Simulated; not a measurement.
A set of 12 reactions (carbene extrusion), with CCSD(T)/CBS values in kJ/mol:

| reaction | ΔE |
| --- | --- |
| `CC[Se][Hf]([Cl])([Cl])[Cl]` → `C[Se][Hf]([Cl])([Cl])[Cl]` + `[CH2]` (triplet) | 443.7 |
| `[BH3-][O+](C)C` → `[CH2]` (triplet) + `[BH3-][OH+]C` | 406.7 |
| `C[SiH]1NP1` → `[CH2]` (triplet) + `N1[SiH2]P1` | 486.7 |
| `CCCCCCl` → `CCCCCl` + `[CH2]` (triplet) | 436.2 |
| `C[O][In]([F])[SH]` → `[CH2]` (triplet) + `[OH][In]([F])[SH]` | 371.5 |
| `CC[CH2][SbH2]` → `[CH2]` (triplet) + `C[CH2][SbH2]` | 438.0 |
| `FCOC(F)[SiH3]` → `[CH]F` + `OC(F)[SiH3]` | 360.6 |
| `COC(=O)OC` → `[CH2]` (triplet) + `COC(=O)O` | 391.8 |
| `C[S][AlH][CH2]F` → `C[S][AlH][F]` + `[CH2]` (triplet) | 170.3 |
| `[CH3][Al]([NH2])[AlH2]` → `[CH2]` (triplet) + `[NH2][AlH][AlH2]` | 478.9 |
| `FC[SiH2][AlH][Cl]` → `F[SiH2][AlH][Cl]` + `[CH2]` (triplet) | 270.2 |
| `CB(O)F` → `[CH2]` (triplet) + `OBF` | 487.0 |

Gas-phase electronic energies from the program, PBE0-D4/def2-TZVP geometries. CCSD(T)/CBS is the MP2 limit (def2-TZVPP, def2-QZVPP) plus CCSD(T) − MP2 in def2-TZVPP, frozen cores. This one scheme is used for every species. DFT in def2-TZVPP. B3LYP here is the variant with VWN-RPA as its local correlation; programs differ in this. Triplets are unrestricted, without spin–orbit coupling. Elements past krypton have def2 core potentials. For Hf, In, Sb, Se outer-core shells are correlated without core-valence functions, which leaves a few kJ/mol of doubt a bond. Scalar relativity is left out up to krypton. Each species was taken in one conformer, which may not be the lowest. Close contacts that the SMILES don't draw, and that count in the energies: H···Hf 2.67 Å in `CC[Se][Hf]([Cl])([Cl])[Cl]`; Al···F 2.02 Å in `FC[SiH2][AlH][Cl]`.

Q: Give the mean, mean absolute and largest difference (level minus CCSD(T)/CBS, kJ/mol) for: PBE0-D4, B3LYP-D4, ωB97X-V, ωB97M-V, r2SCAN, PBE0, B3LYP, HF/def2-TZVPP, CCSD(T)/def2-TZVPP, MP2/def2-QZVPP, SCS-MP2/def2-QZVPP, HF/CBS(def2), MP2/CBS(def2), CCSD/CBS(def2). (An estimate is asked.)

A: Computed: 
```
             level    mean  mean absolute  largest
           PBE0-D4     1.0            5.9     24.1
          B3LYP-D4    -4.9            6.3    -10.0
           ωB97X-V    12.3           12.3     22.7
           ωB97M-V     4.1            4.1     14.2
            r2SCAN   -18.3           22.1    -27.5
              PBE0    -4.5            8.7     18.5
             B3LYP   -15.0           15.0    -23.6
     HF/def2-TZVPP  -139.1          139.1   -165.9
CCSD(T)/def2-TZVPP    -9.7            9.7    -12.6
    MP2/def2-QZVPP     7.2            8.0     22.9
SCS-MP2/def2-QZVPP     8.1            8.1     10.5
      HF/CBS(def2)  -139.4          139.4   -167.7
     MP2/CBS(def2)    11.4           11.4     24.1
    CCSD/CBS(def2)   -11.1           11.1    -16.0
```

The largest T1 diagnostic in the set is 0.018, for `[CH]F` (customary mark 0.02).

CCSD(T)/CBS is a level of theory with its own doubt, and the functionals carry their triple-zeta basis error, so these figures describe this set and don't rank the functionals.

Wall times of runs on species here (3 to 17 atoms): PBE0-D4/def2-TZVPP single point (26 runs), 0.5 to 67 s each on 2 to 4 threads, plus one NVIDIA H100 GPU for 2 of the runs; B97M-V/def2-TZVPP single point (21 runs), 1.1 s to 3.9 min each on 2 to 4 threads, plus one NVIDIA H100 GPU for 2 of the runs; CCSD(T)/def2-QZVPP single point (5 runs), 5.5 to 80 s each on 2 threads, plus one NVIDIA H100 GPU for 2 of the runs; wB97M-V/def2-TZVPP single point (26 runs), 1.6 s to 2.6 min each on 2 to 4 threads, plus one NVIDIA H100 GPU for 2 of the runs; PBE0-D4/def2-TZVP relaxation (26 runs), 2.4 s to 4.8 min each on 2 to 4 threads, plus one NVIDIA H100 GPU for 3 of the runs; PBE0-D4/def2-TZVP vibrational analysis (19 runs), 1.9 s to 4.8 min each on 2 to 4 threads, plus one NVIDIA H100 GPU for one of the runs. They ran on various AMD EPYC, Arm Neoverse and Intel Xeon processors (where recorded). Some hosts and some GPUs were shared with other jobs. The program was a development build.
